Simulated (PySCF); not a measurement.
**A series of derivatives of C[Si]([SiH3])([SiH3])[SiH3]**

Parent skeleton `[CH3:1][Si:2]([SiH3:3])([SiH3:4])[SiH3:5]`; one hydrogen on atom 3 is replaced by X. Hydrogens on one atom are averaged.

How the numbers were obtained: geometry: GFN2-xTB, shielding tensors at PBE0/pcSseg-1 (GIAO), in PySCF (one averaged value for each set of equivalent atoms, relativity neglected, isolated molecule, one conformer).

Scale: TMS for 13C, 29Si, 1H (reference shieldings calculated alike).

Q: Order these by the shift of Si2, most shielded first.
A. X = CH2Cl
B. X = N=CH2
C. X = NHCH3

A: C (-100.1 ppm), A (-95.9 ppm), B (-93.6 ppm).

Q: Order these by the shift of H(Si3), most shielded first.
A. X = N=CH2
B. X = NHCH3
C. X = CH2Cl
D. X = C2H5

A: D (3.87 ppm), C (4.30 ppm), B (5.04 ppm), A (5.47 ppm).

Q: Order these by the shift of Si4/Si5, most shielded first.
A. X = CHO
B. X = PH2
C. X = N=CH2

A: C (-110.2 ppm), B (-108.5 ppm), A (-103.6 ppm).

Timing: 6 timed runs behind this (PBE0/pcSseg-1 NMR shielding; inputs of 19 to 23 atoms) took 46 s to 1.7 min of wall time each (median 70 s), on one thread of Arm Neoverse N1 or Arm Neoverse V1. The hosts were shared, so the times are rough.
